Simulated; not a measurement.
`CBN(C)C` + `CB(O)S` → `CSB(C)O` + `BN(C)C`  (substitution at a C–B bond)

Calculated with an electronic-structure code (gas phase, PBE0-D4/def2-TZVP geometries, no zero-point term in ΔE). CCSD(T)/CBS adds triple-zeta CCSD(T) − MP2 to the extrapolated MP2 energy (def2 sets, frozen cores). DFT in def2-TZVPP. B3LYP here is the variant with VWN-RPA as its local correlation; programs differ in this. HSE06 is defined as in plane-wave codes. One conformer a species, not always the lowest.

Q: Is it downhill or uphill in electronic energy at CCSD(T)/CBS, and by how much? (An estimate is asked.)

A: Computed: Uphill: ΔE = +0.50 eV.

Q: What do these levels give: PBE-D4, r2SCAN-D4, HSE06-D4, PBE-QIDH, B3LYP, MP2/def2-SVP? (Best estimate.)

A: The calculation gave: PBE-D4 0.50, r2SCAN-D4 0.52, HSE06-D4 0.52, PBE-QIDH 0.53, B3LYP 0.51, MP2/def2-SVP 0.59 eV.

Q: What do rigid-rotor, harmonic-oscillator terms from PBE0-D4/def2-TZVP frequencies (298.15 K, 1 bar) make of the CCSD(T)/CBS value? (Best estimate.)

A: the program gave: ΔZPE = +0.04 eV, ΔH = +0.53 eV, ΔS = -14 J/(mol·K), ΔG = +0.57 eV.

Largest T1 diagnostic among the species: 0.012.

Leaving LDA and LC-ωPBE aside and taking each functional with its dispersion term where it has one, the values, not all of them listed here, spread over 0.11 eV, from BLYP-D4 to B97M-V. LDA lies +0.06 eV from PBE without D4. From BLYP to BHLYP (50 % exact exchange), in def2-TZVPP and without D4, ΔE moves by +0.03 eV.

Wall times of runs on species here (9 to 15 atoms): HSE06-D4/def2-TZVPP single point, 2.1 s on 2 threads; PBE0-D4/def2-TZVP vibrational analysis (4 runs), 87 s to 5 min each on 2 to 4 threads, plus one NVIDIA H100 GPU for one of the runs. The processor wasn't recorded. Some GPUs were shared, so the times are rough. The program was a development build.
